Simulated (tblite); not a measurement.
Compound: C8H5BrO2.
SMILES with atom numbers: `[O:1]=[CH:2][c:3]1[cH:4][cH:5][cH:6][c:7]([C:8](=[O:9])[Br:10])[cH:11]1` (hydrogens: H12 on C2; H13 on C4; H14 on C5; H15 on C6; H16 on C11)

Computed with GFN2-xTB (tblite), gas phase: L-BFGS steps from a force-field or distance-geometry start until the largest atomic force falls under 0.01 eV/Å.

Step 1: E = -866.4455 eV
```
atom  x, y, z in Å  |  force x, y, z in eV/Å
O1     -2.3362   -2.3488   -0.5328    0.223  -5.104  -1.026
C2     -2.3940   -1.2234   -0.3166   -0.453   4.695   1.033
C3     -1.2040   -0.3522   -0.1026   -0.020  -0.129  -0.132
C4     -1.3580    1.0068    0.1548    0.062  -0.165   0.109
C5     -0.2287    1.7800    0.3516    0.313  -0.188  -0.137
C6      1.0572    1.2475    0.2726   -0.460  -0.156  -0.023
C7      1.2040   -0.1123    0.0045    0.160   0.094   0.062
C8      2.5058   -0.8299   -0.0971   -1.703   5.745   1.062
O9      2.5869   -1.9306   -0.3141    1.270  -6.170  -1.182
Br10    4.1090    0.2769    0.1683    0.134   0.080   0.023
C11     0.0757   -0.9165   -0.1824   -0.411   0.281   0.078
H12    -3.4018   -0.7095   -0.2322    0.569   0.149   0.002
H13    -2.3601    1.4302    0.2283    0.371  -0.071  -0.054
H14    -0.3672    2.8148    0.5459    0.093   0.660   0.162
H15     1.9385    1.8563    0.4195   -0.180   0.070   0.006
H16     0.1651   -1.9805   -0.3791    0.035   0.208   0.016
```

Step 2: E = -866.7487 eV
```
atom  x, y, z in Å  |  force x, y, z in eV/Å
O1     -2.3349   -2.3827   -0.5397   -0.094   0.658   0.095
C2     -2.3964   -1.1929   -0.3096   -0.065  -1.187  -0.131
C3     -1.2051   -0.3533   -0.1037   -0.049  -0.045  -0.091
C4     -1.3574    1.0055    0.1557    0.129  -0.011   0.119
C5     -0.2269    1.7796    0.3507    0.112   0.005  -0.089
C6      1.0542    1.2464    0.2725   -0.284   0.030   0.013
C7      1.2054   -0.1119    0.0049   -0.190   0.060   0.042
C8      2.4934   -0.7927   -0.0903   -0.256  -1.703  -0.371
O9      2.5962   -1.9709   -0.3218    0.440   1.315   0.282
Br10    4.1098    0.2773    0.1684   -0.146  -0.066  -0.015
C11     0.0729   -0.9140   -0.1817   -0.267   0.062   0.032
H12    -3.3977   -0.7082   -0.2321    0.427   0.167   0.012
H13    -2.3571    1.4296    0.2279    0.316  -0.038  -0.043
H14    -0.3663    2.8196    0.5470    0.114   0.464   0.122
H15     1.9369    1.8567    0.4195   -0.218   0.042  -0.001
H16     0.1654   -1.9792   -0.3790    0.031   0.248   0.024
```

**Question.** Estimate the geometry and energy of step 3. (The exact step hangs on the optimiser's Hessian estimate; all steps are aligned on step 2, rigid shifts and turns removed.)

**Answer.** E = -866.7892 eV, largest force 0.649 eV/Å
```
atom  x, y, z in Å  |  force x, y, z in eV/Å
O1     -2.3357   -2.3827   -0.5401   -0.083   0.204   0.017
C2     -2.3977   -1.2001   -0.3096    0.033  -0.646  -0.057
C3     -1.2060   -0.3541   -0.1051   -0.151  -0.016  -0.054
C4     -1.3557    1.0050    0.1573    0.132  -0.058   0.075
C5     -0.2251    1.7796    0.3494   -0.113   0.274  -0.018
C6      1.0501    1.2464    0.2726    0.015  -0.009   0.006
C7      1.2035   -0.1111    0.0055   -0.231  -0.061   0.012
C8      2.4874   -0.8045   -0.0932   -0.303  -0.427  -0.109
O9      2.6037   -1.9645   -0.3202    0.438   0.106   0.038
Br10    4.1082    0.2767    0.1683   -0.122  -0.017  -0.006
C11     0.0690   -0.9126   -0.1812   -0.089   0.059   0.027
H12    -3.3916   -0.7059   -0.2320    0.323   0.157   0.017
H13    -2.3526    1.4290    0.2272    0.230  -0.003  -0.030
H14    -0.3648    2.8262    0.5488    0.135   0.223   0.071
H15     1.9339    1.8573    0.4195   -0.231   0.020  -0.006
H16     0.1659   -1.9759   -0.3787    0.017   0.193   0.015
```

The energy changes by -0.0405 eV. The first-order estimate −F·Δx gives -0.0569 eV and the mean of the old and new forces, exact on a quadratic surface, -0.0404 eV. The step makes an angle of 28° with the force vector and moves no atom by more than 0.014 Å.

The cost below is that of the whole relaxation. On Arm Neoverse V1, one thread, on a shared host, this took 0.24 s of wall time.
